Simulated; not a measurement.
The multiplicity was assumed; other spin states weren't computed. def2 core potentials replace the inner electrons of Zr.

B3LYP has the VWN-RPA correlation part, as in Gaussian. 

Cartesian coordinates (Å):
```xyz
6

Zr     1.4949     0.0039    -0.1068
Zr    -1.4948    -0.0039     0.1068
O     -0.0030     1.3074     0.0054
O      0.0030    -1.3074    -0.0054
O      2.3639    -0.0005     1.4432
O     -2.3640     0.0005    -1.4431
```
Charge 0, multiplicity 1.

Question: Predict the total energy, adiabatic electron affinity (no zero-point term), electron reorganisation energy (four-point), dipole moment and vertical ionisation energy (Delta-SCF) from the program with B3LYP-D3(BJ)/def2-TZVP // PBE-D3(BJ)/def2-SVP.

Answer: 
total energy: -395.4671 Ha
adiabatic electron affinity (no zero-point term): 1.56 eV
electron reorganisation energy (four-point): 0.155 eV
dipole moment: 0.00 D
vertical ionisation energy (Delta-SCF): 9.27 eV
